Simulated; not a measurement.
Calculated with an electronic-structure code (gas phase, PBE0-D4/def2-TZVP geometries, no zero-point term in ΔE). CBS: MP2 limit from def2 TZ/QZ plus the TZ coupled-cluster correction, frozen cores. DFT in def2-TZVPP. B3LYP here is the variant with VWN-RPA as its local correlation; programs differ in this. For Ti outer-core shells are correlated without core-valence functions, which leaves a few kJ/mol of doubt a bond. Scalar relativity is left out up to krypton. One conformer a species, not always the lowest.

`CCCC(C)C` + `[SH][Ti]([Cl])([Cl])[Cl]` → `C[S][Ti]([Cl])([Cl])[Cl]` + `CCCCC`  (substitution at a C–C bond)

| level | ΔE (kJ/mol) | difference from CCSD(T)/CBS |
| --- | --- | --- |
| PBE-D4 | 3.1 | -4.8 |
| r2SCAN-D4 | 6.6 | -1.3 |
| ωB97M-V | 10.9 | 3.0 |
| B2PLYP | 3.8 | -4.1 |
| PBE | 1.9 | -6.0 |
| PBE0 | 5.4 | -2.5 |
| B3LYP | 2.4 | -5.5 |
| MP2/def2-TZVPP | 9.1 | 1.2 |
| SCS-MP2/def2-TZVPP | 8.1 | 0.2 |
| CCSD/def2-TZVPP | 13.2 | 5.3 |
| CCSD(T)/def2-TZVPP | 11.3 | 3.4 |
| HF/def2-QZVPP | 8.4 | 0.5 |
| MP2/def2-QZVPP | 7.3 | -0.6 |
| SCS-MP2/def2-QZVPP | 6.4 | -1.5 |
| MP2/CBS(def2) | 5.8 | -2.1 |
| CCSD/CBS(def2) | 9.8 | 1.9 |
| CCSD(T)/CBS | 7.9 | 0 |

Largest T1 diagnostic among the species: 0.026, so the coupled-cluster value is less sure than usual.

From PBE to PBE0 (25 % exact exchange), in def2-TZVPP and without D4, ΔE moves by +3.5 kJ/mol.

CCSD(T)/CBS has its own doubt, a few kJ/mol and more with outer-core shells, so smaller differences from it don't rank the levels.

Wall times of runs on species here (6 to 20 atoms): PBE-D4/def2-TZVPP single point (4 runs), 3.3 to 8.5 s each on 2 to 8 threads, plus one NVIDIA H100 GPU for 2 of the runs; CCSD(T)/def2-TZVPP single point (4 runs), 30 s to 5.7 min each on 2 to 8 threads, plus one NVIDIA H100 GPU for 2 of the runs. They ran on AMD EPYC 7R13 or Arm Neoverse V2 (where recorded). Some hosts and some GPUs were shared, and the program was a development build.
